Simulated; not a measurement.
Lu XLIV, 28 electrons, occupied as [Ar] 3d10. All-electron calculation, scalar-relativistic Kohn-Sham, exchange-only PBE, spin-polarised, spherical densities, point nucleus. Program: a radial shooting solver on a logarithmic mesh with Libxc functionals.

Local quantities along the radius. ELF = 1/(1 + alpha^2) is the electron localisation function; alpha = (tau - tau_W)/tau_unif compares the Pauli kinetic energy density with that of the uniform gas (summed over spins). tau is taken from the large components.

r (bohr)     ELF    alpha
0.0007065  1.000  0.02210
0.0007966  1.000  0.02226
0.0008982  0.999  0.02250
0.001013   0.999  0.02284
0.001142   0.999  0.02329
0.001277   0.999  0.02381
0.00144    0.999  0.02452
0.001624   0.999  0.02540
0.001831   0.999  0.02648
0.002064   0.999  0.02780
0.002327   0.999  0.02941
0.002624   0.999  0.03139
0.002958   0.999  0.03381
0.003336   0.999  0.03680
0.003731   0.998  0.04024
0.004207   0.998  0.04483
0.004743   0.997  0.05063
0.005348   0.997  0.05804
0.006029   0.995  0.06767
0.006798   0.994  0.08033
0.007665   0.991  0.09728
0.008642   0.986   0.1203
0.009744   0.977   0.1523
0.0109     0.964   0.1937
0.01229    0.938   0.2562
0.01385    0.893   0.3459
0.01562    0.817   0.4736
0.01761    0.703   0.6500
0.01986    0.565   0.8772
0.02239    0.439    1.131
0.02525    0.355    1.347
0.02846    0.327    1.436
0.03184    0.350    1.364
0.0359     0.424    1.166
0.04047    0.532   0.9373
0.04563    0.640   0.7503
0.05145    0.715   0.6306
0.05801    0.748   0.5801
0.06541    0.735   0.6003
0.07375    0.669   0.7034
0.08315    0.549   0.9055
0.093      0.425    1.163
0.1049     0.344    1.380
0.1182     0.353    1.355
0.1333     0.449    1.107
0.1503     0.590   0.8330
0.1695     0.708   0.6425
0.1911     0.774   0.5404
0.2154     0.796   0.5064
0.2429     0.780   0.5303
0.2717     0.728   0.6120
0.3063     0.612   0.7958
0.3454     0.425    1.164
0.3894     0.212    1.928
0.4391     0.070    3.655
0.495      0.015    8.041
0.5582     0.002    20.83
0.6293     0.000    64.59
0.7096     0.000    244.3
0.7936     0.000     1031

On this mesh the ELF has minima near r = 0.028, 0.10 bohr, which separate the shells, and maxima near 0.058 (0.75), 0.22 (0.80).

The calculation behind this took 0.22 s (wall time) on one thread (processor not recorded).
